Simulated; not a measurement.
Reactions of CCl$_{2}$FGeNO, SMILES `O=C=[N][Ge]([F])([Cl])[Cl]`.

Isolated molecules relaxed with PBE0-D4/def2-TZVP; ΔE leaves out vibrations. CCSD(T)/CBS is the MP2 limit (def2-TZVPP, def2-QZVPP) plus CCSD(T) − MP2 in def2-TZVPP, frozen cores. This one scheme is used for every species, atoms too. Open shells (•) are unrestricted, without spin–orbit coupling. Spin–orbit coupling would lower the free atoms: a little for C, Cl, F, O; clearly for Ge. Elements past krypton have def2 core potentials. Bonds to Ge, I, Sn are less sure, by a few kJ/mol each and by 10 to 20 or more in all where they break to atoms, as the def2 sets lack core-valence functions. Scalar relativity is left out up to krypton. Each species was taken in one conformer, which may not be the lowest.

Task: Order these by ΔE at CCSD(T)/CBS, lowest first. (An estimate is asked.)
A. `O=C=[N][Ge]([F])([Cl])[Cl]` + `[Cl][SnH2][I]` → `[F][Ge]([Cl])([Cl])[I]` + `O=C=[N][SnH2][Cl]`
B. `O=C=[N][Ge]([F])([Cl])[Cl]` + H₂S → `[F][Ge]([SH])([Cl])[Cl]` + `N=C=O`
C. `O=C=[N][Ge]([F])([Cl])[Cl]` → C• + 2 Cl• + F• + Ge• + N• + O•
D. `O=C=[N][Ge]([F])([Cl])[Cl]` + HI → `[F][Ge]([Cl])([Cl])[I]` + `N=C=O`
E. `O=C=[N][Ge]([F])([Cl])[Cl]` + H₂ → `O=C=[N][GeH]([F])[Cl]` + HCl
F. `O=C=[N][Ge]([F])([Cl])[Cl]` + `CC(C)(C)N` → `CC(C)(C)[NH][Ge]([F])([Cl])[Cl]` + `N=C=O`
G. `O=C=[N][Ge]([F])([Cl])[Cl]` + `[SiH3]C1CO1` → `O=C=[N][GeH]([Cl])[Cl]` + `F[SiH2]C1CO1`
H. `O=C=[N][Ge]([F])([Cl])[Cl]` + HCl → `[F][Ge]([Cl])([Cl])[Cl]` + `N=C=O`

Result: G (-0.86 eV), D (-0.35 eV), H (-0.21 eV), B (-0.06 eV), F (+0.08 eV), A (+0.32 eV), E (+0.43 eV), C (+29.80 eV).

Largest T1 diagnostic: 0.018, for `N=C=O`.

Wall-clock times of runs on species here (2 to 16 atoms): CCSD(T)/def2-QZVPP single point (5 runs), 0.15 to 28 s each on 2 threads; PBE0-D4/def2-TZVP vibrational analysis (14 runs), 0.15 s to 5.1 min each on 2 to 4 threads, plus one NVIDIA H100 GPU for one of the runs. They ran on various AMD EPYC and Arm Neoverse processors (where recorded). Some hosts and some GPUs were shared, so the times are rough. The program was a development build.
